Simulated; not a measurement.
Reaction (ligand exchange at the Si–C bond): `[SiH3]CC[SiH3]` + `[OH][Hf]([Cl])([Cl])[Cl]` → `[SiH3][O][Hf]([Cl])([Cl])[Cl]` + `CC[SiH3]`

Calculated with an electronic-structure code (gas phase, PBE0-D4/def2-TZVP geometries, no zero-point term in ΔE). CCSD(T)/CBS is the MP2 limit (def2-TZVPP, def2-QZVPP) plus CCSD(T) − MP2 in def2-TZVPP, frozen cores. def2 core potentials past Kr. For Hf outer-core shells are correlated without core-valence functions, which leaves a few kJ/mol of doubt a bond. Each species was taken in one conformer, which may not be the lowest.

```csv
species,SCS-MP2/def2-QZVPP energy (Eh)
`[SiH3]CC[SiH3]`,-660.17641
`[OH][Hf]([Cl])([Cl])[Cl]`,-1503.09828
`[SiH3][O][Hf]([Cl])([Cl])[Cl]`,-1793.40076
`CC[SiH3]`,-369.92262
```

(1) Work out ΔE.

Largest T1 diagnostic among the species: 0.014.

Results:

(1) ΔE = (-1793.40076) + (-369.92262) − (-660.17641) − (-1503.09828) = -0.04869 Eh = -127.8 kJ/mol. CCSD(T)/CBS gives -119.8 kJ/mol.

From PBE to PBE0 (25 % exact exchange), in def2-TZVPP and without D4, ΔE moves by −4.2 kJ/mol. In def2-TZVPP, CCSD(T) changes the Hartree–Fock value by +18.2 kJ/mol (the triples alone add +2.3 kJ/mol) and MP2 changes it by +17.0 kJ/mol.

Wall-clock times of runs on species here: PBE0-D4/def2-TZVP vibrational analysis (3 runs), 87 s to 1.7 min each. They ran on 2 to 4 threads of AMD EPYC 7R13 or Arm Neoverse V1 (where recorded), plus one NVIDIA H100 GPU for one of the runs. Some shared hosts and GPUs; development build.
